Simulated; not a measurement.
Isolated molecules relaxed with PBE0-D4/def2-TZVP; ΔE leaves out vibrations. CCSD(T)/CBS is the MP2 limit (def2-TZVPP, def2-QZVPP) plus CCSD(T) − MP2 in def2-TZVPP, frozen cores. This one scheme is used for every species. DFT in def2-TZVPP. B3LYP here is the variant with VWN-RPA as its local correlation; programs differ in this. One conformer a species, not always the lowest.

Consider the formal exchange of groups at the Si–N bond: `BC[SiH2][NH][AlH2]` + `BO` → `BC[SiH2]BO` + `[NH2][AlH2]`.

CCSD(T)/CBS gives +0.83 eV.

Question: Another level gave +0.67 eV. Which?
A. PBE/def2-TZVPP
B. PBE0/def2-TZVPP
C. HF/def2-TZVPP
D. B3LYP/def2-TZVPP

Answer: B. PBE0 0.67, HF/def2-TZVPP 1.06, PBE 0.58, B3LYP 0.79 eV.

Largest T1 diagnostic among the species: 0.014.

From PBE to PBE0 (25 % exact exchange), in def2-TZVPP and without D4, ΔE moves by +0.10 eV. The D4 term adds +0.03 eV with B3LYP and +0.02 eV with PBE0; it sums over pairs of atoms, weighted by their polarisabilities, and B3LYP, whose exchange is more repulsive, gets the larger term. In def2-TZVPP, CCSD(T) changes the Hartree–Fock value by −0.22 eV (the triples alone add −0.03 eV) and MP2 changes it by −0.14 eV.

CCSD(T)/CBS has its own doubt, a few kJ/mol and more with outer-core shells, so smaller differences from it don't rank the levels.

Wall-clock times of runs on species here (5 to 14 atoms): PBE0-D4/def2-TZVPP single point (4 runs), 0.65 to 4.2 s each; CCSD(T)/def2-TZVPP single point (4 runs), 2.5 s to 13 min each. They ran on 2 to 4 threads of Arm Neoverse V1 or Arm Neoverse V2 (where recorded). Some hosts were shared, so the times are rough. The program was a development build.
